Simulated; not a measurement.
SiH2Me(NHtBu) (C₅H₁₅NSi), 22 atoms. Hardware: 2 threads of AMD EPYC 7R13 on a shared host and a share (18 GiB) of an NVIDIA H100 80GB HBM3.

Correlated methods freeze 11 core orbitals.

**Question.** How many basis functions does each of these runs have, and roughly what does it cost? PBE-D4/def2-TZVP, charge 0 singlet, energy, from earlier orbitals; CCSD(T)/def2-SVP, charge 0 singlet, energy, from earlier orbitals; PBE0-D4/def2-TZVP, charge 0 singlet, energy, from earlier orbitals; r2SCAN-D4/def2-TZVP, charge 0 singlet, energy, from earlier orbitals; PBE-D4/def2-SVP, charge 0 singlet, energy, from earlier orbitals; B3LYP-D4/6-31G, charge 0 singlet, energy; BLYP-D4/def2-TZVP, charge 0 singlet, energy and forces, from earlier orbitals; B2PLYP/def2-TZVP, charge 0 singlet, energy, from earlier orbitals; r2SCAN-D4/def2-TZVP, charge 0 triplet at the geometry of the charge 0 singlet, energy, from earlier orbitals; PBE0-D4/def2-TZVP, charge 0 triplet at the geometry of the charge 0 singlet, energy; BLYP-D4/def2-TZVP, charge 1 doublet at the geometry of the charge 0 singlet, energy, from earlier orbitals; HF/6-31G, charge 0 singlet, energy.

**Answer.** Other jobs shared the machine, so times can vary by a factor of up to 3.

| run | functions | fitting or Cholesky vectors | wall time | peak host memory (GiB) |
| --- | --- | --- | --- | --- |
| PBE-D4/def2-SVP, charge 0 singlet, energy, from earlier orbitals | 177 | 2028 | 1.5 s | 0.82 |
| HF/6-31G, charge 0 singlet, energy | 97 | 1387 | 1.6 s | 0.76 |
| PBE-D4/def2-TZVP, charge 0 singlet, energy, from earlier orbitals | 313 | 1967 | 1.9 s | 0.85 |
| PBE0-D4/def2-TZVP, charge 0 singlet, energy, from earlier orbitals | 313 | 1983 | 1.9 s | 0.85 |
| r2SCAN-D4/def2-TZVP, charge 0 singlet, energy, from earlier orbitals | 313 | 1967 | 2 s | 0.89 |
| BLYP-D4/def2-TZVP, charge 1 doublet at the geometry of the charge 0 singlet, energy, from earlier orbitals | 313 | 1967 | 2.3 s | 0.91 |
| BLYP-D4/def2-TZVP, charge 0 singlet, energy and forces, from earlier orbitals | 313 | 1967 | 2.4 s | 0.86 |
| B2PLYP/def2-TZVP, charge 0 singlet, energy, from earlier orbitals | 313 | 2157 | 2.7 s | 1.5 |
| B3LYP-D4/6-31G, charge 0 singlet, energy | 97 | 1387 | 2.7 s | 0.78 |
| r2SCAN-D4/def2-TZVP, charge 0 triplet at the geometry of the charge 0 singlet, energy, from earlier orbitals | 313 | 1967 | 3 s | 1 |
| CCSD(T)/def2-SVP, charge 0 singlet, energy, from earlier orbitals | 177 | 1821 | 3.4 s | 0.78 |
| PBE0-D4/def2-TZVP, charge 0 triplet at the geometry of the charge 0 singlet, energy | 313 | 1983 | 4 s | 0.94 |
